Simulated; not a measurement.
`O=C[SiH]1NCN1` + NH₃ → `N[SiH]1NCN1` + `C=O`  (ligand exchange at the Si–C bond)

Computed with an electronic-structure code on PBE0-D4/def2-TZVP structures; ΔE is electronic, products minus reactants. CCSD(T)/CBS adds triple-zeta CCSD(T) − MP2 to the extrapolated MP2 energy (def2 sets, frozen cores). This one scheme is used for every species. DFT in def2-TZVPP. One conformer a species, not always the lowest.

`O=C[SiH]1NCN1`:

Cartesian coordinates in Å:
```
O 2.180 -0.216 -1.752
C 1.831 -0.868 -0.797
Si 0.006 -0.815 -0.188
N -0.909 0.515 -0.778
C -1.012 1.065 0.584
N -0.275 0.009 1.299
H 2.585 -1.509 -0.274
H -0.510 -2.208 -0.346
H -0.678 1.144 -1.529
H -0.532 2.047 0.677
H -2.052 1.148 0.923
H -0.632 -0.314 2.182
```

NH₃:

Cartesian coordinates in Å:
```
N 0.270 0.026 0.075
H -0.331 0.633 0.619
H 0.128 0.261 -0.899
H -0.067 -0.920 0.205
```

`N[SiH]1NCN1`:

Z-matrix (Å, degrees):
```
Si
N 1 1.732
C 1 2.299 2 39.7
N 1 1.696 2 120.0 3 -120.1
N 1 1.725 2 79.1 3 -1.8
H 1 1.489 2 118.2 3 113.7
H 2 1.006 1 131.1 3 -131.1
H 3 1.099 1 127.7 2 -88.5
H 3 1.099 1 124.0 2 91.4
H 4 1.005 1 122.1 2 -129.5
H 4 1.006 1 124.2 2 41.2
H 5 1.004 1 133.2 2 -133.9
```

`C=O`:

```xyz
4

C    -0.004    0.003   -0.001
O     0.869   -0.738    0.342
H     0.071    1.101    0.133
H    -0.936   -0.366   -0.474
```

(1) Is it downhill or uphill in electronic energy at CCSD(T)/CBS, and by how much? (Estimate.)

(2) What do these levels give: r2SCAN-D4, B2PLYP, PBE, HF/def2-TZVPP, SCS-MP2/def2-TZVPP, HF/def2-QZVPP? (An estimate is asked.)

Largest T1 diagnostic among the species: 0.015.

Answers

(1) The program gave: Downhill: ΔE = -98.5 kJ/mol.

(2) Computed: r2SCAN-D4 -97.2, B2PLYP -100.2, PBE -89.2, HF/def2-TZVPP -109.3, SCS-MP2/def2-TZVPP -102.4, HF/def2-QZVPP -109.8 kJ/mol.

In def2-TZVPP, CCSD(T) changes the Hartree–Fock value by +10.3 kJ/mol (the triples alone add +2.1 kJ/mol) and MP2 changes it by +5.9 kJ/mol. From PBE to PBE0 (25 % exact exchange), in def2-TZVPP and without D4, ΔE moves by −6.3 kJ/mol.

Wall-clock times of runs on species here (4 to 12 atoms): PBE0-D4/def2-TZVPP single point (4 runs), 0.35 to 4.3 s each on 2 to 4 threads; r2SCAN-D4/def2-TZVPP single point (4 runs), 0.75 to 7 s each on 2 to 4 threads; PBE0-D4/def2-TZVP vibrational analysis (2 runs), 4 to 7.5 s each on 2 threads; PBE0-D4/def2-TZVP relaxation (4 runs), 2.4 s to 3.8 min each on 2 to 4 threads; MP2/def2-QZVPP single point (2 runs), 35 to 39 s each on 4 threads; CCSD(T)/def2-TZVPP single point (4 runs), 1 s to 6.2 min each on 2 to 4 threads. They ran on AMD EPYC 7R13 or Arm Neoverse V1 (where recorded). Some hosts were shared, and the program was a development build.
